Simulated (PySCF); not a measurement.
**Telling isomers of C4H9N2PSi apart by NMR**

[PySCF 2.14.0 with density-fitted response routines: geometry: GFN2-xTB; σ from GIAO-PBE0/pcSseg-1; non-relativistic Hamiltonian; no solvent model; a single conformation; rapidly exchanging positions averaged]

δ = σ(ref) − σ, references computed at the same level: TMS for 1H, 13C. Splittings of carbon signals by F and P are missing where no couplings were computed. Where no couplings were computed, multiplicities follow the n + 1 count of equivalent neighbours, and m marks all less simple cases (inequivalent or close neighbours, rings, F or P nearby). Shifts are as computed. Against solution values, carbons near 30 ppm lie about +3 ppm off and those near 130 ppm about +5 ppm. Of 1309 compounds with measured shifts, 239 miss one by over three times the rms of a fit or turn the order of signals round; such compounds aren't used in these exercises. OH and NH positions are gas-phase values without hydrogen bonding to other molecules.

(1) Tabulate the signals of `C[SiH](C)n1cpcn1`, `C=N[Si@@](N)(P)C#CC` and their relative energies.

(2) What is the quickest way to tell C[SiH](C)n1cpcn1 from C=N[Si@@](N)(P)C#CC?

Results:

(1) 
```json
{"SMILES": "C[SiH](C)n1cpcn1", "carbon types": "2×CH 2×CH3", "δC": "170.3, 170.3, -0.6", "δH": "9.10 (m, 1H), 9.03 (m, 1H), 5.46 (sept, 1H), 0.53 (d, 6H)", "E rel. (kcal/mol)": "0.0"}
{"SMILES": "C=N[Si@@](N)(P)C#CC", "carbon types": "2×C 1×CH2 1×CH3", "δC": "170.7, 112.2, 85.0, 5.7", "δH": "8.58 (m, 1H), 8.49 (m, 1H), 2.06 (s, 3H), 1.13 (m, 2H), 0.92 (br s, 2H)", "E rel. (kcal/mol)": "30.1"}
```

Energies are electronic energies at PBE0/pcSseg-1 on these geometries, without zero-point or thermal terms, each for the one conformer computed, which needn't be the lowest.

(2) Count the carbon signals: 3 against 4. The first has an aromatic CH next to a ring nitrogen at 170.3 ppm, the second a C=N carbon (CH2) at 170.7 ppm. In the proton spectra the most deshielded non-exchanging signals are 9.10 (m, 1H) and 8.58 (m, 1H).

Time and hardware: of two timed runs behind this (PBE0/pcSseg-1 NMR shielding; inputs of 17 atoms), the shorter took 31 s of wall time and the longer 63 s, on one thread of Arm Neoverse N1 or Intel Xeon Platinum 8488C. The hosts were shared, so the times are rough.
